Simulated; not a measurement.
Geometry optimisation, RHF/def2-SVP.

Input:

```yaml
crystal:
  periodic: [false, false, false]
  atoms:
    - { symbol: O, position_ang: [-1.7683, 2.5138, 0.9345] }
    - { symbol: Ge, position_ang: [-1.3615, 1.1687, -0.1098] }
    - { symbol: "N", position_ang: [0.2289, 0.4543, 0.4861] }
    - { symbol: C, position_ang: [0.6442, -0.7604, -0.2473] }
    - { symbol: O, position_ang: [0.8917, -0.4679, -1.5923] }
    - { symbol: Al, position_ang: [2.1699, -1.652, 0.5579] }
    - { symbol: H, position_ang: [-2.6487, 2.8775, 0.5487] }
    - { symbol: H, position_ang: [-2.4269, 0.1064, -0.045] }
    - { symbol: H, position_ang: [-1.1929, 1.6702, -1.5313] }
    - { symbol: H, position_ang: [0.0953, 0.1952, 1.5229] }
    - { symbol: H, position_ang: [-0.2818, -1.5016, -0.1567] }
    - { symbol: H, position_ang: [0.0972, -0.6288, -2.101] }
    - { symbol: H, position_ang: [2.0841, -2.1181, 2.0667] }
    - { symbol: H, position_ang: [3.4558, -1.8865, -0.3047] }
basis:
  gaussian: { orbitals: def2-SVP }
hamiltonian:
  xc: hf
relax:
  f_tol: 0.015
  max_steps: 40
output:
  orbitals: {}
```

Launched with:

```bash
$ dft run input.yaml --threads 2 --pin off --max-ram 3072MiB --backend cpu --events-out ev --progress --plain --runs-dir out
```

Problem. Where does it end, and by what steps?

Solution. The run ended unconverged. After 39 steps the energy has fallen by 2.326 eV; H12 moved furthest, 3.25 Å. Parted: C4–O5 (1.40 → 2.94 Å). Joined: O5–Al6 (2.77 → 1.74 Å).

```json
{"step": "0", "energy less start (eV)": "0.0000", "largest force component (eV/Å)": "3.619", "accepted": "yes"}
{"step": "2", "energy less start (eV)": "-0.6387", "largest force component (eV/Å)": "0.459", "accepted": "yes"}
{"step": "4", "energy less start (eV)": "-0.7096", "largest force component (eV/Å)": "0.502", "accepted": "yes"}
{"step": "6", "energy less start (eV)": "-0.7275", "largest force component (eV/Å)": "0.131", "accepted": "yes"}
{"step": "8", "energy less start (eV)": "-0.7266", "largest force component (eV/Å)": "0.398", "accepted": "no"}
{"step": "10", "energy less start (eV)": "-0.7582", "largest force component (eV/Å)": "0.308", "accepted": "yes"}
{"step": "12", "energy less start (eV)": "-0.7796", "largest force component (eV/Å)": "0.457", "accepted": "yes"}
{"step": "14", "energy less start (eV)": "-0.8381", "largest force component (eV/Å)": "1.011", "accepted": "yes"}
{"step": "16", "energy less start (eV)": "-0.9287", "largest force component (eV/Å)": "0.378", "accepted": "yes"}
{"step": "18", "energy less start (eV)": "-0.9918", "largest force component (eV/Å)": "0.219", "accepted": "yes"}
{"step": "20", "energy less start (eV)": "-1.2032", "largest force component (eV/Å)": "0.747", "accepted": "yes"}
{"step": "22", "energy less start (eV)": "-1.2444", "largest force component (eV/Å)": "1.281", "accepted": "no"}
{"step": "24", "energy less start (eV)": "-1.4492", "largest force component (eV/Å)": "0.510", "accepted": "yes"}
{"step": "26", "energy less start (eV)": "-1.8449", "largest force component (eV/Å)": "1.045", "accepted": "yes"}
{"step": "28", "energy less start (eV)": "-2.0516", "largest force component (eV/Å)": "0.957", "accepted": "yes"}
{"step": "30", "energy less start (eV)": "-2.1508", "largest force component (eV/Å)": "0.924", "accepted": "yes"}
{"step": "32", "energy less start (eV)": "-2.2443", "largest force component (eV/Å)": "0.421", "accepted": "yes"}
{"step": "34", "energy less start (eV)": "-2.2853", "largest force component (eV/Å)": "0.517", "accepted": "yes"}
{"step": "36", "energy less start (eV)": "-2.3150", "largest force component (eV/Å)": "0.257", "accepted": "yes"}
{"step": "38", "energy less start (eV)": "-2.3258", "largest force component (eV/Å)": "0.154", "accepted": "yes"}
{"step": "39", "energy less start (eV)": "-2.3189", "largest force component (eV/Å)": "1.214", "accepted": "no"}
```

```xyz
14
Properties=species:S:1:pos:R:3
O -2.505 1.723 1.645
Ge -1.950 1.323 0.039
N -0.309 0.413 0.230
C 0.010 -0.769 -0.188
O 2.466 -1.343 -1.694
Al 2.017 -1.453 -0.019
H -2.409 2.612 1.956
H -2.887 0.312 -0.594
H -1.676 2.587 -0.767
H 0.454 0.890 0.693
H -0.816 -1.287 -0.687
H 3.097 -1.884 -2.134
H 2.508 -0.232 0.926
H 1.987 -2.921 0.626
```

Run time: 2.1 min on 2 threads of Intel(R) Xeon(R) Platinum 8488C (Sapphire Rapids) (shared host), peak memory 0.46 GiB.
